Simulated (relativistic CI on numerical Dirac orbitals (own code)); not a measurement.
**Slater and spin-orbit integrals, Fm72+**

Method of calculation: Dirac-Coulomb-Breit CI, KLI orbitals optimised for each configuration, QED by a radiative potential, unscaled Slater integrals (own radial code, finite nucleus).

Slater integrals F^k, G^k are unscaled and averaged over j, outside the closed core [Ne]; ζ comes from projecting the Hamiltonian with its Breit term on Σ l·s of the shell.

- 3s²3p⁶3d⁹4s: ζ(3d) = 900760, G^2(3d,4s) = 99164 cm⁻¹; <r>(3d) = 0.1198, <r^2>(3d) = 0.01666, <r>(4s) = 0.2484, <r^2>(4s) = 0.0698 (bohr units).
- 3s²3p⁶3d⁹4p: ζ(3d) = 900950, F^2(3d,4p) = 290240, G^1(3d,4p) = 92901, G^3(3d,4p) = 94936, ζ(4p) = 2.7918e+06 cm⁻¹; <r>(3d) = 0.1198, <r^2>(3d) = 0.01666, <r>(4p) = 0.2595, <r^2>(4p) = 0.07676 (bohr units).
- 3s²3p⁶3d⁹4d: ζ(3d) = 900740, F^2(3d,4d) = 308810, F^4(3d,4d) = 159580, G^0(3d,4d) = 95294, G^2(3d,4d) = 124620, G^4(3d,4d) = 99373, ζ(4d) = 330810 cm⁻¹; <r>(3d) = 0.1198, <r^2>(3d) = 0.01667, <r>(4d) = 0.2568, <r^2>(4d) = 0.07565 (bohr units).

Averages of the first 10 configurations, taken without configuration mixing, which lowers the lowest level and can move excited configurations by several eV; other configurations of the list can lie among them:

```tsv
Configuration	Parity	States	Average energy above the lowest level (eV)
3s²3p⁶3d¹⁰	even	1	0.6
3s²3p⁶3d⁹4s	even	20	3330.3
3s²3p⁶3d⁹4p	odd	60	3845.3
3s²3p⁶3d⁹4d	even	100	4315.2
3s²3p⁵3d¹⁰4s	odd	12	4565.0
3s²3p⁶3d⁹4f	odd	140	4615.2
3s²3p⁶3d⁸4s²	even	45	6712.7
3s²3p⁵3d¹⁰4p	even	36	5080.4
3s²3p⁶3d⁸4s4p	odd	540	7218.5
3s²3p⁵3d¹⁰4d	odd	60	5549.2
```

Timing: the calculation behind this took 1.2 s of wall time on one thread (processor not recorded).
